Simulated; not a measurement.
System: YBr₂ (charge 0, doublet). SMILES: [Br][Y][Br]
Structure (B3LYP-D3(BJ)/def2-TZVP minimum search):
```xyz
3

Y      0.4311     0.3803     0.4286
Br    -0.4145     1.6220    -1.6906
Br    -0.0658    -2.0458     1.2130
```
Charge 0, spin multiplicity 2.

Wanted: atomisation energy, in kcal/mol. Conventions: spin-orbit terms left out; def2 sets with scalar-relativistic core potentials past Kr; atomisation electronic, to ground-state atoms; UHF or UKS for open shells; dispersion terms only where a functional's name holds one; LANL2DZ with its own core potentials from Na on. Ab initio and DFT rows: single points at B3LYP-D3(BJ) geometries.

```json
[
 {"species": "[Br][Y][Br]", "coefficient": "-1", "E at B3LYP/LANL2DZ, Eh": "-64.40747", "E at PBE/def2-TZVPD, Eh": "-5186.00348"},
 {"species": "Br atom", "coefficient": "+2", "E at B3LYP/LANL2DZ, Eh": "-13.13045", "E at PBE/def2-TZVPD, Eh": "-2573.72119"},
 {"species": "Y atom", "coefficient": "+1", "E at B3LYP/LANL2DZ, Eh": "-37.84804", "E at PBE/def2-TZVPD, Eh": "-38.22045"}
]
```

 1 Eh = 627.5095 kcal/mol.

Q: Work the quantity out at each level.

A: 
- B3LYP/LANL2DZ: the sum of coefficient times E is 0.29853 Eh, or 187.33 kcal/mol. Result: 187.3 kcal/mol.
- PBE/def2-TZVPD: the sum of coefficient times E is 0.34065 Eh, or 213.76 kcal/mol. Result: 213.8 kcal/mol.
